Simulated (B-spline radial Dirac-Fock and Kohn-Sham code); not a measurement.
Calculated with a radial atomic solver, using ΔSCF Dirac-Fock with Breit, self-energy and vacuum polarisation, finite nucleus, configuration average. Free neutral atoms.

**Question.** Order these X-ray lines by photon energy, lowest first.
A. Ho Kβ1
B. Rn Kα2
C. Pa Kα2
D. Tl Kβ2''
E. Pu Kα2
F. Hf Kβ2'

**Answer.** A (53869.5 eV), F (64953.8 eV), B (81061.5 eV), D (84797.3 eV), C (92280.4 eV), E (99514.8 eV).
